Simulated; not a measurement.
Values are calculated unless marked as measured or tabulated.
All-electron atom: the scandium ion Sc+ in [Ar] 3d1 4s1. Code: a radial shooting solver on a logarithmic mesh with Libxc functionals. Model: scalar-relativistic Kohn-Sham, exchange-only LDA, spin-polarised, spherical densities, finite nucleus; open shells are filled with parallel spins first; Fermi nuclear charge, rms radius 3.5459 fm.

Normalised radial functions P(r) = r R(r), r in bohr:

r,3d down
0.01047,0.0001
0.01199,0.0001
0.01374,0.0001
0.01574,0.0002
0.01789,0.0002
0.0205,0.0004
0.02348,0.0005
0.0269,0.0008
0.03082,0.0012
0.03531,0.0017
0.04014,0.0024
0.04598,0.0035
0.05268,0.0050
0.06036,0.0072
0.06915,0.0102
0.07859,0.0141
0.09004,0.0198
0.1032,0.0275
0.1182,0.0379
0.1354,0.0517
0.1551,0.0697
0.1763,0.0914
0.202,0.1202
0.2314,0.1559
0.2651,0.1992
0.3038,0.2503
0.348,0.3089
0.3955,0.3701
0.4532,0.4397
0.5192,0.5111
0.5948,0.5807
0.6815,0.6440
0.7745,0.6937
0.8874,0.7315
1.017,0.7508
1.165,0.7497
1.334,0.7283
1.529,0.6878
1.738,0.6346
1.991,0.5650
2.281,0.4864
2.613,0.4037
2.994,0.3221
3.43,0.2464
3.898,0.1837
4.466,0.1281
5.117,0.0845
5.862,0.0523
6.716,0.0301
7.694,0.0159
8.745,0.0079
10.02,0.0034
11.48,0.0013

3d down (empty): eigenvalue -7.948 eV, 0 radial nodes, <r> = 1.65 bohr, 90 % of the charge inside 2.84 bohr.

Time and hardware: the calculation behind this needed 0.12 s of wall time on one thread of Arm Neoverse V2. The host was shared, so the time is rough.
